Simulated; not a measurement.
Trend from V to Db: ionisation energy by Delta-SCF between NIST ground configurations, and size. Method: scalar-relativistic Kohn-Sham, LDA (Slater exchange, Perdew-Wang correlation), spin-polarised, spherical densities, finite nucleus; open shells are filled with parallel spins first (spin-orbit coupling, left out, can overturn this in heavy ions); Fermi nuclear charge, rms radius of each element as measured or else 0.836 A^(1/3) + 0.57 fm; computed with a radial shooting solver on a logarithmic mesh with Libxc functionals.

species      configuration  configuration of the ion  IE (eV)  NIST (eV)    kind  outermost  <r> outermost (bohr)  r at 0.001 e/bohr^3 (bohr)
V             [Ar] 3d3 4s2                  [Ar] 3d4    6.249      6.746    exp.         4s                  3.45                        4.72
Nb            [Kr] 4d4 5s1                  [Kr] 4d4    7.402      6.759    exp.         5s                  3.58                        4.77
Ta       [Xe] 4f14 5d3 6s2         [Xe] 4f14 5d3 6s1    7.741      7.550    exp.         6s                  3.39                        4.87
Db       [Rn] 5f14 6d3 7s2         [Rn] 5f14 6d2 7s2    7.348        6.8  theory         7s                  3.19                        4.88

Reference values: NIST Atomic Spectra Database (exp. = measured, semi-emp. = semi-empirical, theory = theoretical value adopted there). Open shells are spherical and high-spin; term and fine-structure splittings are not resolved. Spin-orbit splitting is averaged out at the scalar-relativistic level.

Timing: 8 timed runs behind this took 0.18 to 0.49 s of wall time each (median 0.33 s), on one thread (processor not recorded).
